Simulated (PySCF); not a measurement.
C2H5ClO2Si.
Numbering: `[OH:1][Si@@H:2]1[O:3][CH2:4][C@@H:5]1[Cl:6]` (hydrogens: H7 on O1; H8 on Si2; H9, H10 on C4; H11 on C5)

A GFN2-xTB structure with every atom displaced at random (by about 0.01 Å) was refined with PBE0-D3(BJ)/def2-SVP geometry optimisation, gas phase (PySCF). Values at the start:

```tsv
coordinate	start
O1–Si2	1.627 Å
O1–H7	0.968 Å
Si2–O3	1.666 Å
Si2–C5	1.925 Å
Si2–H8	1.439 Å
O3–C4	1.396 Å
C4–C5	1.502 Å
C4–H9	1.075 Å
C4–H10	1.128 Å
C5–Cl6	1.785 Å
C5–H11	1.105 Å
O1–Si2–O3	117.3°
O1–Si2–C5	122.1°
Si2–O3–C4	96.8°
Si2–C5–C4	83.2°
Si2–C5–Cl6	116.6°
O3–Si2–C5	77.5°
O3–C4–C5	102.3°
C4–C5–Cl6	112.9°
O1–Si2–O3–C4	-123°
O1–Si2–C5–C4	117°
O3–C4–C5–Cl6	113°
```

Question: How do these coordinates change at the PBE0-D3(BJ)/def2-SVP level?

Answer: 
```csv
coordinate,PBE0-D3(BJ)/def2-SVP (Å or °),change
Si2–H8,1.479,+0.040
C4–C5,1.540,+0.038
O3–C4,1.434,+0.038
C4–H9,1.102,+0.027
C4–H10,1.104,-0.024
Si2–C5,1.904,-0.021
Si2–O3,1.687,+0.021
O1–Si2,1.642,+0.015
C5–Cl6,1.795,+0.010
C5–H11,1.097,-0.008
O1–H7,0.966,-0.002
O1–Si2–C5,115.1,-7.0
Si2–C5–Cl6,111.4,-5.2
O3–Si2–C5,79.8,+2.3
Si2–O3–C4,94.9,-1.9
C4–C5–Cl6,113.6,+0.7
O1–Si2–O3,117.8,+0.5
O3–C4–C5,101.8,-0.5
Si2–C5–C4,83.3,+0.1
O1–Si2–O3–C4,-116,+7
O3–C4–C5–Cl6,107,-6
O1–Si2–C5–C4,119,+2
```

The energy falls by 3.5 kcal/mol over 8 energy and gradient evaluations, the largest force component goes from 0.0335 to 3.0e-04 Eh/bohr, and the atoms move by 0.162 Å rms after alignment. The bond that changes most is Si2–H8 (oxygen-bound silicon to Si–H hydrogen), which lengthens by 0.040 Å. Bonds longer at the end by more than 0.005 Å: 7 of 11; shorter: 3. Among the dihedrals that turn most is H7–O1–Si2–C5, from -41° to -25°. Rotational constants go from 3499, 1931, 1418 to 3350, 2100, 1481 MHz.

The run used 117 basis functions and 54 SCF cycles in all.

Not checked by PBE0-D3(BJ)/def2-SVP frequencies. The numbers are those of one conformer.

Cost: the PBE0-D3(BJ)/def2-SVP geometry optimisation behind this (11 atoms in its input) took 45 s (wall time) on one thread of Arm Neoverse V1, with a peak memory of 0.51 GiB. The host was shared with other jobs.
